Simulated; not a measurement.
Results of a calculation; reference values are marked as such.
Fe, configuration [Ar] 3d6 4s2. Level of theory: scalar-relativistic Kohn-Sham, LDA (Slater exchange, Perdew-Wang correlation), spin-polarised, spherical densities, point nucleus; open shells are filled with parallel spins first (a radial shooting solver on a logarithmic mesh with Libxc functionals).

Local quantities along the radius. ELF = 1/(1 + alpha^2) is the electron localisation function; alpha = (tau - tau_W)/tau_unif compares the Pauli kinetic energy density with that of the uniform gas (summed over spins). tau is taken from the large components.

r (bohr),ELF,alpha
0.004363,1.000,0.01778
0.005726,1.000,0.01935
0.007516,1.000,0.02180
0.009945,0.999,0.02581
0.01305,0.999,0.03217
0.01713,0.998,0.04310
0.02249,0.996,0.06333
0.02952,0.989,0.1045
0.03875,0.962,0.1981
0.05086,0.844,0.4296
0.06676,0.521,0.9598
0.08763,0.287,1.577
0.115,0.371,1.301
0.1522,0.674,0.6960
0.1998,0.820,0.4684
0.2622,0.756,0.5674
0.3442,0.327,1.435
0.4517,0.199,2.007
0.5929,0.604,0.8093
0.7783,0.787,0.5206
1.022,0.710,0.6396
1.341,0.424,1.166
1.76,0.203,1.980
2.31,0.271,1.642
3.057,0.561,0.8854
4.012,0.757,0.5666
5.266,0.793,0.5110
6.912,0.662,0.7142
9.073,0.251,1.727

On this mesh the ELF has minima near r = 0.088, 0.39, 2.0 bohr, which separate the shells, and maxima near 0.20 (0.82), 0.78 (0.79), 5.3 (0.79).

The run behind this needed 0.18 s of wall time on one thread of Intel Xeon Platinum 8488C. The host was shared, so the time is rough.
